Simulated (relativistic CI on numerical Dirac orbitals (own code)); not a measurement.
## Slater and spin-orbit integrals, Pa5+

Method of calculation: Dirac-Coulomb-Breit CI, KLI orbitals optimised for each configuration, QED by a radiative potential, valence Slater integrals scaled by 0.85, P86 correlation energy added to each configuration (own radial code, finite nucleus).

Slater integrals F^k, G^k are unscaled and averaged over j, outside the closed core [Xe] 4f14 5d10; ζ comes from projecting the Hamiltonian with its Breit term on Σ l·s of the shell.

- 6s2 6p5 6d: ζ(6p) = 54072, F^2(6p,6d) = 49707, G^1(6p,6d) = 54548, G^3(6p,6d) = 35034, ζ(6d) = 3121.6 cm⁻¹; <r>(6p) = 1.707, <r^2>(6p) = 3.252, <r>(6d) = 2.234, <r^2>(6d) = 5.576 (bohr units).
- 6s2 6p5 5f: ζ(6p) = 51953, F^2(6p,5f) = 59279, G^2(6p,5f) = 41976, G^4(6p,5f) = 30991, ζ(5f) = 1617.3 cm⁻¹; <r>(6p) = 1.73, <r^2>(6p) = 3.338, <r>(5f) = 1.355, <r^2>(5f) = 2.16 (bohr units).
- 6s2 6p5 6f: ζ(6p) = 55523, F^2(6p,6f) = 20304, G^2(6p,6f) = 5046.6, G^4(6p,6f) = 4135.2, ζ(6f) = 221.28 cm⁻¹; <r>(6p) = 1.695, <r^2>(6p) = 3.207, <r>(6f) = 3.626, <r^2>(6f) = 14.71 (bohr units).

Averages of the first 10 configurations, taken without configuration mixing, which lowers the lowest level and can move excited configurations by several eV; other configurations of the list can lie among them:

| Configuration | Parity | States | Average energy above the lowest level (eV) |
| --- | --- | --- | --- |
| 6s2 6p6 | even | 1 | 0.0 |
| 6s2 6p5 6d | odd | 60 | 28.2 |
| 6s2 6p5 5f | even | 84 | 19.5 |
| 6s2 6p5 6f | even | 84 | 50.2 |
| 6s2 6p5 7s | odd | 12 | 33.5 |
| 6s 6p6 6d | even | 20 | 56.8 |
| 6s2 6p5 7p | even | 36 | 41.4 |
| 6s 6p6 6f | odd | 28 | 79.3 |
| 6s 6p6 5f | odd | 28 | 47.5 |
| 6s2 6p5 7d | odd | 60 | 50.7 |

Run time: the run behind this needed 1.9 s (wall time) on one thread of Intel Xeon 6975P-C (Granite Rapids). The host was shared with other jobs, which can slow a run.
